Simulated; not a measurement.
Start from `C[O][GeH]([F])[O]C` and change one atom or group to get `C[O][GeH]([OH])[F]`.

PBE0-D4/def2-TZVP geometries, multiplicity 1. Each molecule was computed in one conformer, which needn't be the lowest.

Scalar relativity is left out up to krypton.

```
                                      property  `C[O][GeH]([F])[O]C`
            LUMO energy (PBE0/def2-TZVPP) / eV                  0.51
            HOMO energy (PBE0/def2-TZVPP) / eV                 -8.33
          HOMO–LUMO gap (PBE0/def2-TZVPP) / eV                  8.84
           HOMO–LUMO gap (PBE/def2-TZVPP) / eV                  6.12
size of the dipole moment (PBE/def2-TZVPP) / D                  1.19
         HOMO energy (ωB97M-V/def2-TZVPP) / eV                -10.75
```

(1) Give the same properties after the change, and the shifts. (Best estimate.)

Answers

(1) The calculation gave: 
| property | `C[O][GeH]([OH])[F]` | shift |
| --- | --- | --- |
| LUMO energy (PBE0/def2-TZVPP) / eV | 0.23 | -0.28 |
| HOMO energy (PBE0/def2-TZVPP) / eV | -8.51 | -0.18 |
| HOMO–LUMO gap (PBE0/def2-TZVPP) / eV | 8.74 | -0.10 |
| HOMO–LUMO gap (PBE/def2-TZVPP) / eV | 6.09 | -0.03 |
| size of the dipole moment (PBE/def2-TZVPP) / D | 0.72 | -0.47 |
| HOMO energy (ωB97M-V/def2-TZVPP) / eV | -10.94 | -0.19 |

With PBE0 the HOMO falls by 0.18 eV and the LUMO falls by 0.28 eV, so the gap narrows by about 0.10 eV. PBE moves the HOMO by -0.18 eV and ωB97M-V by -0.19 eV. Dipoles are sizes alone; their direction can turn.

Positive LUMOs are unbound, so they and the gaps depend on the basis.

Wall-clock times of runs on species here (10 to 13 atoms): PBE0-D4/def2-TZVPP single point (2 runs), 2.2 to 4 s each on 2 threads, plus one NVIDIA H100 GPU for one of the runs; wB97M-V/def2-TZVPP single point (2 runs), 3.8 to 14 s each on 2 threads, plus one NVIDIA H100 GPU for one of the runs; PBE0-D4/def2-TZVP relaxation (2 runs), 19 to 46 s each on one NVIDIA H100 GPU, with 2 threads. The processor was AMD EPYC 7R13. The hosts and some GPUs were shared with other jobs. The program was a development build.
